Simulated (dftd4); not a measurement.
The dftd4 input:
```
$ dftd4 mol.xyz --func tpss --charge 0 --json dftd4.json --noedisp --property

# file mol.xyz
2

C     -0.00000000    -0.00000000    -0.61154905
N      0.00000000     0.00000000     0.52418490
```

Problem. What does this run give for the partial charges in atom order, dispersion energy?

Solution. 
```
Property                                   Value
-----------------------------  -----------------
partial charges in atom order  C1 0.24, N2 -0.24
dispersion energy                 -0.39 kcal/mol
```
